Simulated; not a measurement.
Reaction (redistribution): `[F][AlH][SbH2]` + `C=C([SiH3])OC=S` → `C=C([SiH3])[O][AlH][F]` + `S=[CH][SbH2]`

Isolated molecules relaxed with PBE0-D4/def2-TZVP; ΔE leaves out vibrations. CBS: MP2 limit from def2 TZ/QZ plus the TZ coupled-cluster correction, frozen cores. DFT in def2-TZVPP. Elements past krypton have def2 core potentials. For Sb outer-core shells are correlated without core-valence functions, which leaves a few kJ/mol of doubt a bond. One conformer a species, not always the lowest.

| level | ΔE (kcal/mol) |
| --- | --- |
| r2SCAN-D4 | -14.8 |
| ωB97M-V | -16.6 |
| PBE | -11.7 |
| HF/def2-TZVPP | -18.4 |

(1) What does CCSD(T)/CBS give? (An estimate is asked.)

Largest T1 diagnostic among the species: 0.017.

Answers

(1) Computed: -18.3 kcal/mol. The listed levels differ from it by 3.5, 1.7, 6.6, -0.1 kcal/mol.

From PBE to PBE0 (25 % exact exchange), in def2-TZVPP and without D4, ΔE moves by −0.9 kcal/mol. The D4 term adds −0.9 kcal/mol with B3LYP and −0.4 kcal/mol with PBE0; it sums over pairs of atoms, weighted by their polarisabilities, and B3LYP, whose exchange is more repulsive, gets the larger term.

B3LYP here is the variant with VWN-RPA as its local correlation; programs differ in this.

CCSD(T)/CBS has its own doubt, a few kJ/mol and more with outer-core shells, so smaller differences from it don't rank the levels.

Wall-clock times of runs on species here (6 to 12 atoms): PBE0-D4/def2-TZVPP single point (4 runs), 2 to 4.9 s each; CCSD(T)/def2-TZVPP single point (4 runs), 34 s to 6.6 min each. They ran on 2 to 4 threads of various AMD EPYC, Arm Neoverse and Intel Xeon processors. The hosts were shared, so the times are rough. The program was a development build.
